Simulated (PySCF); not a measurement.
**Simulated absorption spectrum**

Species: C7H9P.
InChI=1S/C7H9P/c1-2-3-6-8-7-4-5-7/h2-3,7H,1,4-5H2

Level of theory: TDDFT B3LYP/def2-SVPD, vertical, gas phase, core orbitals frozen in the response in PySCF 2.14.0, density-fitted response routines. One conformer (not necessarily the lowest) at the GFN2-xTB geometry, without solvent, vibrations or thermal averaging. Torsions of this conformer, `[CH2:1]=[CH:2][CH:3]=[C:4]=[P:5][CH:6]1[CH2:7][CH2:8]1`: C1–C2–C3–C4 -177°, C4–P5–C6–C7 36°.

Broadening: Gaussians 0.25 eV wide at half height, area fixed by f = 4.319×10⁻⁹ ∫ε dν̃. The cross-section is σ = 3.8235×10⁻²¹ ε cm², given in Mb (10⁻¹⁸ cm²). The width is an assumption, not a result. The curve ends short of the highest state used, and states not computed would add to its high-energy end.

(λ (nm), σ (Mb)): (213.0, 11.96), (216.1, 2.95), (219.3, 0.51), (222.5, 1.40), (225.6, 10.65), (228.8, 55.87), (232.0, 176.37), (235.1, 335.08), (238.3, 411.22), (241.5, 327.75), (244.6, 179.89), (247.8, 68.02), (251.0, 20.80), (254.1, 10.97), (257.3, 13.88), (260.5, 17.60), (263.6, 17.08), (266.8, 12.55), (269.9, 7.23), (273.1, 3.21), (276.3, 1.13), (279.4, 0.34), (282.6, 0.08), (285.8, 0.02), (288.9, 0.02), (292.1, 0.03), (295.3, 0.07), (298.4, 0.14), (301.6, 0.26), (304.8, 0.45), (307.9, 0.67), (311.1, 0.89), (314.2, 1.01), (317.4, 1.00), (320.6, 0.87), (323.7, 0.67), (326.9, 0.46), (330.1, 0.28), (333.2, 0.15), (336.4, 0.08), (339.6, 0.03), (342.7, 0.01), (345.9, 0.01), (349.1, 0.00)

(1) Where are the band maxima, and which computed states make them?

(2) Coming from long wavelengths, where does ε first pass 100 L mol⁻¹ cm⁻¹?

(3) On this curve, what absorbance would a 10⁻⁵ mol/L sample give at 222 nm over a 1 cm path?

Results:

(1) 316 nm (3.93 eV), ε about 270, made up of S1 (99%); 262 nm (4.74 eV), ε about 4700, made up of S3 (100%); 238 nm (5.21 eV), ε about 110000, made up of S4 (100%) (ε in L mol⁻¹ cm⁻¹; maxima over ε = 5, shares over 10%). At its high-energy end, 5.82 eV, the curve is still rising (ε about 3100, from S6). The states used: S1 3.93 eV (f 0.0025); S2 4.13 eV (f 0.0001); S3 4.74 eV (f 0.044); S4 5.21 eV (f 0.997); S5 5.39 eV (f 0.0037); S6 5.97 eV (f 0.076); S7 6.34 eV (f 0.012); S8 6.42 eV (f 0.0003).

(2) At about 328 nm (3.78 eV), 0.15 eV below S1.

(3) 222 nm is 5.585 eV, where ε is about 260 L mol⁻¹ cm⁻¹, so A = ε c l ≈ 0.0026 (Beer–Lambert, with the gas-phase spectrum and the assumed width).

Cost: the TDDFT B3LYP/def2-SVPD run behind this (17 atoms in its input) took 44 s (wall time) on one thread of Arm Neoverse V2, with a peak memory of 0.94 GiB. The host was shared, so the time is rough.
